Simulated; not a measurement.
Gas-phase electronic energies from the program, PBE0-D4/def2-TZVP geometries. CBS: MP2 limit from def2 TZ/QZ plus the TZ coupled-cluster correction, frozen cores. This one scheme is used for every species. DFT in def2-TZVPP. B3LYP here is the variant with VWN-RPA as its local correlation; programs differ in this. For Ge outer-core shells are correlated without core-valence functions, which leaves a few kJ/mol of doubt a bond. Scalar relativity is left out up to krypton. Each species was taken in one conformer, which may not be the lowest.

Reaction (hydrogenolysis of a Ge–C bond): `C[CH2][Ge][SH]` + H₂ → `[SH][GeH]` + ethane

`C[CH2][Ge][SH]`:

Cartesian coordinates in Å:
```
C -0.513 -0.501 0.695
C -0.739 0.401 -0.501
Ge 0.759 1.157 -1.602
S 2.559 0.337 -0.578
H -1.458 -0.805 1.154
H 0.015 -1.417 0.415
H 0.074 -0.004 1.471
H -1.371 -0.093 -1.252
H -1.309 1.296 -0.214
H 1.984 -0.372 0.411
```

H₂:

Cartesian coordinates in Å:
```
H -0.372 0.003 -0.033
H 0.372 -0.003 0.033
```

`[SH][GeH]`:

```xyz
4

S     1.108    0.588   -0.347
Ge   -0.167   -1.222   -0.568
H     0.356    1.307    0.501
H    -1.297   -0.673    0.414
```

`CC`:

Cartesian coordinates in Å:
```
C -0.109 -0.186 -0.728
C 0.109 0.186 0.728
H -0.080 -1.269 -0.871
H -1.078 0.166 -1.089
H 0.659 0.251 -1.371
H 0.080 1.269 0.871
H 1.078 -0.166 1.089
H -0.659 -0.250 1.371
```

```tsv
level	ΔE (kcal/mol)	difference from CCSD(T)/CBS
LDA (SPW92)	-6.6	0.5
revPBE-D4	-6.1	1.0
BLYP-D4	-7.5	-0.4
B3LYP-D4	-8.9	-1.8
ωB97X-V	-9.5	-2.4
BLYP	-12.0	-4.9
r2SCAN	-8.6	-1.5
r2SCAN0	-9.7	-2.6
RPA@PBE/def2-TZVPP	-9.1	-2.0
CCSD(T)/def2-TZVPP	-8.2	-1.1
CCSD(T)/CBS	-7.1	0
```

(1) What do rigid-rotor, harmonic-oscillator terms from PBE0-D4/def2-TZVP frequencies (298.15 K, 1 bar) make of the CCSD(T)/CBS value? (An estimate is asked.)

Largest T1 diagnostic among the species: 0.015.

Results:

(1) Computed: ΔZPE = +3.9 kcal/mol, ΔH = -4.2 kcal/mol, ΔS = 28 J/(mol·K), ΔG = -6.2 kcal/mol.

Leaving LDA and LC-ωPBE aside and taking each functional with its dispersion term where it has one, the values, not all of them listed here, spread over 5.3 kcal/mol, from B97M-V to revPBE-D4. LDA lies +2.8 kcal/mol from PBE without D4. From r2SCAN to r2SCAN0 (25 % exact exchange), in def2-TZVPP and without D4, ΔE moves by −1.1 kcal/mol. The D4 term adds +3.6 kcal/mol with B3LYP and +2.0 kcal/mol with PBE0; it sums over pairs of atoms, weighted by their polarisabilities, and B3LYP, whose exchange is more repulsive, gets the larger term.

CCSD(T)/CBS has its own doubt, a few kJ/mol and more with outer-core shells, so smaller differences from it don't rank the levels.

Wall-clock times of runs on species here (2 to 10 atoms): BLYP-D4/def2-TZVPP single point (4 runs), 0.1 to 1.1 s each; PBE-D4/def2-TZVPP single point (4 runs), 0.1 to 1.4 s each; B3LYP-D4/def2-TZVPP single point (4 runs), 0.1 to 2.4 s each; B97M-V/def2-TZVPP single point (4 runs), 0.15 to 3.7 s each; PBE0-D4/def2-TZVP relaxation (4 runs), 0.15 to 10 s each; PBE0-D4/def2-TZVP vibrational analysis (4 runs), 0.15 to 73 s each. They ran on 2 to 4 threads of Intel Xeon 6975P-C (where recorded). Some hosts were shared, so the times are rough. The program was a development build.
